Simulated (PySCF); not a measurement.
C₃H₈Be, singlet, at a GFN2-xTB geometry (such geometries of metal compounds can be far from the true shape), atoms displaced at random by about 0.08 Å a coordinate.

PySCF was given this input:
```python
from pyscf import gto, scf, dft

mol = gto.Mole()
mol.atom = '''
    Be   -0.03204526    0.22177767    1.54038855
    H     0.10776412    0.10845565    2.85366704
    C    -0.31249428    0.40287023   -0.15790662
    C    -0.55512276   -1.20674526    0.03145794
    C     0.84593802    0.67939355   -0.98944590
    H    -1.19695677    0.84403063   -0.48199323
    H    -0.58454175   -1.43610222   -0.97933225
    H     0.15189102   -1.67562213    0.56843425
    H    -1.49512345   -1.38441259    0.60488194
    H     0.98959679    1.73975883   -1.05372707
    H     0.79499262    0.34301936   -1.97257445
    H     1.71013194    0.31257328   -0.55816004
'''
mol.basis = '6-31g'
mol.verbose = 4
mol.build()

mf = dft.RKS(mol)
mf.xc = 'r2scan'
mf.kernel()
g = mf.nuc_grad_method()
grad = g.kernel()
```

Problem. Estimate the HOMO-LUMO gap that R2SCAN/6-31G, gradient in PySCF returns for this input.

Solution. 4.93 eV

Problem. Predict the Mulliken (on the basis functions themselves) charges in atom order from R2SCAN/6-31G, gradient.

Solution. Be1 0.32, H2 -0.07, C3 -0.39, C4 -0.61, C5 -0.48, H6 0.16, H7 0.21, H8 0.19, H9 0.18, H10 0.18, H11 0.15, H12 0.15

Problem. What is the computed number of basis functions (R2SCAN/6-31G, gradient)?

Solution. 52

Problem. Estimate the nuclear repulsion energy that R2SCAN/6-31G, gradient returns for this input.

Solution. 105.0016 Eh

Problem. What is the computed total energy (R2SCAN/6-31G, gradient)?

Solution. -133.6809 Eh

Problem. Estimate the dipole moment that R2SCAN/6-31G, gradient returns for this input.

Solution. 1.38 D
